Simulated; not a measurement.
Values are calculated unless marked as measured or tabulated.
Question: The mean radii <r> (bohr) of the occupied orbitals of an atom or ion are listed with their occupations. Level of theory: non-relativistic Kohn-Sham, PBE, spin-polarised, spherical densities, point nucleus (a radial shooting solver on a logarithmic mesh with Libxc functionals).

| orbital | occ. | <r> |
|---|---|---|
| 1s up | 1 | 0.01496 |
| 1s down | 1 | 0.01496 |
| 2s up | 1 | 0.06240 |
| 2s down | 1 | 0.06240 |
| 2p up | 3 | 0.05256 |
| 2p down | 3 | 0.05256 |
| 3s up | 1 | 0.1542 |
| 3s down | 1 | 0.1542 |
| 3p up | 3 | 0.1459 |
| 3p down | 3 | 0.1459 |
| 3d up | 5 | 0.1259 |
| 3d down | 5 | 0.1259 |
| 4s up | 1 | 0.3236 |
| 4s down | 1 | 0.3236 |
| 4p up | 3 | 0.3215 |
| 4p down | 3 | 0.3215 |
| 4d up | 5 | 0.3145 |
| 4d down | 5 | 0.3144 |
| 4f up | 7 | 0.2953 |
| 4f down | 7 | 0.2953 |
| 5s up | 1 | 0.6509 |
| 5s down | 1 | 0.6505 |
| 5p up | 3 | 0.6727 |
| 5p down | 3 | 0.6722 |
| 5d up | 5 | 0.7295 |
| 5d down | 5 | 0.7292 |
| 6s up | 1 | 1.435 |
| 6s down | 1 | 1.445 |
| 6p up | 3 | 1.590 |
| 6p down | 3 | 1.602 |
| 5f up | 7 | 0.9382 |
| 5f down | 4 | 0.9441 |
| 7s up | 1 | 3.720 |
| 7s down | 1 | 3.694 |
| 7p up | 2 | 4.497 |

Name the element and its charge. Open shells, if any, are filled with parallel spins first.

Answer: Z = 101, mendelevium, charge 0: Md in [Rn] 5f11 7s2 7p2. The 1s radius gives Z: for a bare nucleus <r> = 1.5/Z, 0.01485 bohr for Z = 101, and screening makes it slightly larger (0.01496 here). The occupations add up to 101, and the charge is Z minus that.

The calculation behind this needed 0.25 s on one thread (processor not recorded).
